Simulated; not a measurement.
The numbers below are computed, except where a source is named.
Q: Code: a radial shooting solver on a logarithmic mesh with Libxc functionals. Model: scalar-relativistic Kohn-Sham, PBE, spin-polarised, spherical densities, finite nucleus; open shells are filled with parallel spins first (spin-orbit coupling, left out, can overturn this in heavy ions); Fermi nuclear charge, rms radius of each element as measured or else 0.836 A^(1/3) + 0.57 fm. Response by self-consistent Sternheimer equations with the Hartree and adiabatic LDA kernel, the relativistic mass of each level held fixed and spin-orbit coupling left out. For heavy and open-shell atoms this level of theory can miss by tens of per cent. Rank No, Pb+, Bi2+, Gd, S2+ (NIST ground configurations) by static dipole polarisability, largest first.

A: Gd 147.2, No 109.2, Pb+ 27.74, Bi2+ 15.90, S2+ 7.214 bohr^3.

Timing: 5 timed runs behind this needed 0.65 to 4.3 s of wall time each (median 2.7 s), on one thread (processor not recorded).
